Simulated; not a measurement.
All-electron atom: Cs in [Xe] 6s1. Method: scalar-relativistic Kohn-Sham, r2SCAN, spin-polarised, spherical densities, finite nucleus; open shells are filled with parallel spins first (spin-orbit coupling, left out, can overturn this in heavy ions); meta-GGA in the generalised Kohn-Sham scheme; Fermi nuclear charge, rms radius 4.8041 fm; computed with a radial shooting solver on a logarithmic mesh with Libxc functionals.

Normalised radial functions P(r) = r R(r), r in bohr:

r         5s down    5p up
0.0024     0.0567   0.0023
0.002839   0.0644   0.0031
0.003332   0.0723   0.0041
0.00391    0.0808   0.0054
0.004588   0.0896   0.0071
0.005385   0.0985   0.0093
0.00637    0.1078   0.0124
0.007475   0.1159   0.0163
0.008772   0.1227   0.0212
0.01029    0.1274   0.0275
0.01218    0.1289   0.0358
0.01429    0.1260   0.0457
0.01677    0.1173   0.0578
0.01968    0.1018   0.0721
0.02309    0.0781   0.0887
0.02732    0.0437   0.1082
0.03206    0.0022   0.1277
0.03762   -0.0462   0.1467
0.04415   -0.0982   0.1627
0.05222   -0.1503   0.1726
0.06129   -0.1893   0.1713
0.07192   -0.2081   0.1551
0.0844    -0.1972   0.1200
0.09904   -0.1499   0.0645
0.1172    -0.0603  -0.0134
0.1375     0.0535  -0.0985
0.1613     0.1738  -0.1800
0.1893     0.2698  -0.2386
0.224      0.3074  -0.2530
0.2628     0.2564  -0.2060
0.3084     0.1167  -0.0973
0.362     -0.0848   0.0567
0.4248    -0.2930   0.2214
0.5025    -0.4406   0.3534
0.5897    -0.4497   0.3925
0.692     -0.3045   0.3193
0.812     -0.0315   0.1389
0.9606     0.3156  -0.1252
1.127      0.6165  -0.3914
1.323      0.8195  -0.6167
1.552      0.8875  -0.7567
1.822      0.8261  -0.7931
2.155      0.6647  -0.7293
2.529      0.4748  -0.6011
2.968      0.2990  -0.4457
3.483      0.1651  -0.2968
4.12       0.0748  -0.1711
4.835      0.0297  -0.0935
5.673      0.0093  -0.0483
6.658      0.0019  -0.0196
7.813      0.0003  -0.0066
9.242      0.0000  -0.0017
10.85      0.0000  -0.0004
12.73      0.0000  -0.0001
14.94      0.0000  0.0000
17.67      0.0000  0.0000
20.73      0.0000  0.0000
24.33      0.0000  0.0000

5s down: eigenvalue -27.565 eV, 4 radial nodes at r = 0.0323, 0.128, 0.340, 0.825 bohr, <r> = 1.75 bohr, 90 % of the charge inside 2.54 bohr. 5p up: eigenvalue -14.017 eV, 3 radial nodes at r = 0.114, 0.342, 0.890 bohr, <r> = 2.09 bohr, 90 % of the charge inside 3.09 bohr.

The calculation behind this took 0.29 s of wall time on one thread (processor not recorded).
